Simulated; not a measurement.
Reactions of CH7FSiSn (`C[SiH](F)[SnH3]`).

Computed with an electronic-structure code on PBE0-D4/def2-TZVP structures; ΔE is electronic, products minus reactants. CCSD(T)/CBS adds triple-zeta CCSD(T) − MP2 to the extrapolated MP2 energy (def2 sets, frozen cores). This one scheme is used for every species. def2 core potentials past Kr. For In, Sn, Te outer-core shells are correlated without core-valence functions, which leaves a few kJ/mol of doubt a bond. Each species was taken in one conformer, which may not be the lowest.

Task: Order these by ΔE at CCSD(T)/CBS, lowest first. (An estimate is asked.)
A. `C[SiH](F)[SnH3]` + `O=CO` → `O=C[O][SnH3]` + `C[SiH2]F`
B. `C[SiH](F)[SnH3]` + H₂O → `[OH][SnH3]` + `C[SiH2]F`
C. `C[SiH](F)[SnH3]` + `OC(=S)[TeH]` → `COC(=S)[TeH]` + `F[SiH2][SnH3]`
D. `C[SiH](F)[SnH3]` + `O[SiH2][SiH3]` → `[SiH3][SiH2][O][SnH3]` + `C[SiH2]F`
E. `C[SiH](F)[SnH3]` + `N=C=O` → `C[SiH](F)N=C=O` + `[SnH4]`
F. `C[SiH](F)[SnH3]` + `C=C=C` → `C=C=C[SiH](C)F` + `[SnH4]`
G. `C[SiH](F)[SnH3]` + `O[Si@@H](Cl)[Si@@H](O)Cl` → `CO[Si@H](Cl)[Si@H](O)Cl` + `F[SiH2][SnH3]`
H. `C[SiH](F)[SnH3]` + `[CH3][In]([NH2])[Cl]` → `F[SiH2][SnH3]` + `C[CH2][In]([NH2])[Cl]`

Result: E (-21.4 kcal/mol), A (-7.8 kcal/mol), D (-5.6 kcal/mol), F (-1.0 kcal/mol), B (+1.1 kcal/mol), H (+14.8 kcal/mol), C (+21.2 kcal/mol), G (+24.7 kcal/mol).

Largest T1 diagnostic: 0.018, for `N=C=O`.

Wall times of runs on species here (3 to 13 atoms): PBE0-D4/def2-TZVP relaxation (20 runs), 0.8 s to 3.7 min each on 2 to 4 threads, plus one NVIDIA H100 GPU for 3 of the runs; PBE0-D4/def2-TZVP vibrational analysis (13 runs), 0.8 s to 2.4 min each on 2 to 4 threads. They ran on various AMD EPYC and Arm Neoverse processors (where recorded). Some hosts and some GPUs were shared with other jobs. The program was a development build.
